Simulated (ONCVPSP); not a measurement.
# What one change does to a pseudopotential (radium (Ra), ONCV)

radium, optimised norm-conserving Vanderbilt (ONCV), made with ONCVPSP 4.0.1 (PBE, scalar-relativistic). Core [Xe] 4f14 5d10, reference 6s2 6p6 7s2. Waves: 6s+7s: rc 2.40 bohr, ncon 3, nbas 6, qcut 4.5 1/bohr, 2 projectors; 6p: rc 3.00 bohr, ncon 3, nbas 8, qcut 3.8 1/bohr, 2 projectors, debl 3.5 Ha; d scattering state at 0.25 Ha: rc 3.25 bohr, ncon 4, nbas 9, qcut 3.3 1/bohr, 2 projectors, debl 0.5 Ha. Local part: polynomial inside 1.90 bohr (lpopt 4, dvloc0 -1 Ha). Core correction: Teter function, fcfact 4.5, rcfact 1.75.

In the d channel the program set the typed energies aside and used 0.050, 0.550 Ha.

All-electron outer shells of the reference configuration (PBE, scalar-relativistic, ld1.x):

| shell | level (eV) | outermost node (bohr) | outermost maximum (bohr) |
| --- | --- | --- | --- |
| 6s | -34.97 | 0.86 | 1.53 |
| 6p | -16.58 | 0.98 | 1.84 |
| 7s | -3.28 | 2.00 | 4.10 |

Change: d: rc 2.4, qcut 4.5, nproj 0; local potential the d channel. In the d channel the program set the typed energies aside and used 0.050 Ha.

Cutoffs: the cutoffs (Ha) at which the residual kinetic energy of the hardest occupied pseudo-wave falls to 1 and 0.1 mHa per electron; they do not see the model core or the augmentation charge, which bear on the density cutoff. Errors are all-electron minus pseudo energies relative to the spin-unpolarised reference configuration.

Q: What does the change do?

A: The potential gets neither clearly harder nor softer (7.5 Ha and 9.0 Ha → 7.5 Ha and 9.0 Ha); of the 4 tests that both files solve, the error grows in 0 and shrinks in 1 by more than 15 % and 0.3 meV (median size 17.5 → 14.3 meV); the range in which the s phases agree widens (upper end 2.4 → at the end of the scan); neither file shows a bound ghost.

```csv
quantity,base,changed
"cutoff, loose",7.5 Ha,7.5 Ha
"cutoff, tight",9.0 Ha,9.0 Ha
bound ghosts,none,none
GHOST(+) flags under 300 eV,s at 74.1 eV,s at 265.8 eV
"error for 6s2 6p6 7s1, meV [ΔE 5.45 eV]",-12,-12
"error for 6s2 6p6 7s0, meV [ΔE 15.59 eV]",-97,-97
"error for 6s2 6p6 7s1.5, meV [ΔE 2.17 eV]",-2.1,-2.1
"error for 6s2 6p6 7s0 7p1, meV [ΔE 8.50 eV]",-23,-16
s: phases at 2.44 bohr within 0.05 rad from the reference energy up to (Ha; the scan ends near 5),2.4,to the end of the scan
p: phases at 3.04 bohr within 0.05 rad from the reference energy up to (Ha; the scan ends near 5),0.4,0.4
"rms error of d²Exc/dni dnj with the model core, mHa",4.00,4.00
```

Run times: of two timed runs behind this, the shorter took 3.5 s of wall time and the longer 4 s, on one thread (processor not recorded).
